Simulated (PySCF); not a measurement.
Spinor energies of Pu⁶³⁺ (plutonium, charge +63)

Start: [Ar] 3d10 4s2 4p1; 4p3/2 filled at m_j = +3/2. Calculated with PySCF 2.14 in an uncontracted even-tempered set (15 s from 12 bohr⁻², ratio 2.8; 14 p from 15 bohr⁻², ratio 2.8; 8 d from 27 bohr⁻², ratio 2.8; 4 f from 61 bohr⁻², ratio 3): generalised Hartree-Fock with the X2C-1e Hamiltonian and a Gaussian nucleus; one run each with spin-orbit coupling (SO) screened by Boettger's factors, then bare. This is a chosen level, not necessarily the ground level.

```tsv
spinor shell	electrons	ε, screened SO (eV)	ε, bare SO (eV)	weight of nominal j (bare SO)	rms radius, bare SO (bohr)
1s1/2	2	-126471.2	-126466.6	1.000	0.0148
2s1/2	2	-27169.6	-27168.2	1.000	0.0598
2p1/2	2	-26349.3	-26442.8	1.000	0.0498
2p3/2	4	-22070.3	-22047.7	1.000	0.0598
3s1/2	2	-9685.3	-9684.9	1.000	0.151
3p1/2	2	-9325.0	-9347.2	1.000	0.142
3p3/2	4	-8278.9	-8273.3	1.000	0.161
3d3/2	4	-7743.0	-7759.1	1.000	0.138
3d5/2	6	-7530.7	-7521.0	1.000	0.143
4s1/2	2	-4705.7	-4705.6	1.000	0.311
4p3/2	1	-4220.8	-4218.9	1.000	0.318
```

```
   quantity   screened SO       bare SO
E (hartree)  -26185.78558  -26190.72876
        M_J           3/2           3/2
       ⟨J²⟩         3.750         3.750
       ⟨L²⟩         2.178         2.189
       ⟨S²⟩         0.928         0.939
```

Each row is a mean over spinors that exchange with the open shell spreads.

Breit and QED terms are absent; they matter most for the inner s and p1/2 levels.

Densities and radii are taken from the X2C orbitals without a picture-change correction, which distorts them close to the nucleus.
